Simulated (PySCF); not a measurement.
**Nuclear repulsion and electron count by hand**

System: B$_{2}$Cl$_{3}$, charge +1, singlet, at a GFN2-xTB geometry (a state made from the parent by changing its charge). Level: PBE/6-31G* (PySCF). Sums are taken with unrounded values, so a last digit can differ.

Coordinates (Å):

```
atom         x         y         z
----  --------  --------  --------
Cl1    2.49847  -0.10345  -0.02547
B2     0.96574  -0.36793  -0.02109
B3    -0.64549  -0.30433  -0.00477
Cl4   -0.54011   1.47255   0.05522
Cl5   -2.05256  -1.17137  -0.02215
```

### Question
Work out the nuclear repulsion energy and the numbers of alpha and beta electrons.

### Answer
In atomic units each pair adds Z_i Z_j / r_ij, with r in bohr (1 bohr = 0.529177 Å).
| pair | r (Å) | r (bohr) | Z_i Z_j | term (Eh) |
|---|---|---|---|---|
| Cl1-B2 | 1.5554 | 2.9393 | 85 | 28.9189 |
| Cl1-B3 | 3.1504 | 5.9535 | 85 | 14.2774 |
| Cl1-Cl4 | 3.4239 | 6.4703 | 289 | 44.6657 |
| Cl1-Cl5 | 4.6746 | 8.8338 | 289 | 32.7152 |
| B2-B3 | 1.6126 | 3.0473 | 25 | 8.2039 |
| B2-Cl4 | 2.3792 | 4.4961 | 85 | 18.9053 |
| B2-Cl5 | 3.1234 | 5.9024 | 85 | 14.4010 |
| B3-Cl4 | 1.7810 | 3.3656 | 85 | 25.2553 |
| B3-Cl5 | 1.6528 | 3.1234 | 85 | 27.2138 |
| Cl4-Cl5 | 3.0469 | 5.7579 | 289 | 50.1922 |
The sum is 264.7486 Eh; PySCF gives 264.7486 Eh. The atomic numbers add up to 61, so at charge +1 there are 60 electrons; multiplicity 1 means 0 unpaired, so 30 alpha and 30 beta.
